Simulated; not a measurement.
Series CrX3L3: PBE-D4/def2-TZVP single points on relaxed structures, gas phase. HOMO and LUMO are taken over both spins. Binding counts from free atoms in the multiplicity of their measured ground term, without zero-point energy. The spins of the ions were chosen, not always searched. Names give formal oxidation states. The structures are stationary points that may keep the symmetry of their start. Remarks come from the PBE and PBE0 runs and from stability tests at other levels; not every state was tested. HOMO above LUMO (over both spins in singlets and doublets, within one spin in higher multiplets; at PBE or PBE0), or a gap under 0.15 eV within one spin, warns that the state may not be the lowest or that an electron is smeared out.

```tsv
species	atoms	state	geometry	HOMO (eV)	LUMO (eV)	gap (eV)	vertical IE (eV)	binding per atom (eV)	point group (within 0.1 Å)	remarks
fac-CrBr3(PH3)3 (CrP3H9Br3)	16	quartet; oxidised ion triplet	PBE0-D4/def2-SVP	-5.24	-3.21	2.03	7.56	2.75	C3v	spin-contaminated (⟨S²⟩ up to 2.52) (+1 triplet)
fac-CrCl3(PH3)3 (CrP3H9Cl3)	16	quartet; oxidised ion triplet	PBE-D4/def2-SVP	-5.27	-3.17	2.10	7.75	2.83	C3v	spin-contaminated (⟨S²⟩ up to 2.34) (+1 triplet)
fac-CrBr3(py)3 (C15H15Br3CrN3)	37	quartet; oxidised ion quintet	PBE-D4/def2-SVP	-4.75	-3.09	1.66	7.20	4.90	–	gap within one spin near zero at PBE or PBE0 (+1 quintet)
```

The gap (eV) runs from 1.66 (fac-CrBr3(py)3) to 2.10 (fac-CrCl3(PH3)3). The vertical IE (eV) runs from 7.20 (fac-CrBr3(py)3) to 7.75 (fac-CrCl3(PH3)3).

Run times: 12 of the runs behind this (inputs of 16 to 37 atoms) took 12 s to 2 min of wall time each (median 24 s), on 2 to 4 threads of various AMD EPYC, Arm Neoverse and Intel Xeon processors, plus one NVIDIA H100 GPU for 4 of the runs. The hosts and some GPUs were shared, and the program was a development build.
